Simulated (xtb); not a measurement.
xtb was given this input:
```
$ xtb mol.xyz --gfn 1 --chrg 1 --alpb dmso --json

# file mol.xyz
6

C     -0.01166182    -0.08945283    -1.26513497
C     -0.00757544    -0.00008331    -0.00740794
H      0.04865840     0.76815996    -1.92812251
H     -0.05703832    -1.03326988    -1.79977604
O      0.10024135     0.07934483     1.19620992
H     -0.67812734     0.16756814     1.79347667
```

Question: Give the HOMO-LUMO gap at the level xtb with GFN1-xTB with ALPB(dmso).

Answer: 4.22 eV

Question: Estimate the partial charges in atom order that GFN1-xTB with ALPB(dmso) returns for this input.

Answer: C1 -0.09, C2 0.48, H3 0.21, H4 0.21, O5 -0.33, H6 0.53

Question: What total energy does GFN1-xTB with ALPB(dmso) give?

Answer: -273.8529 eV
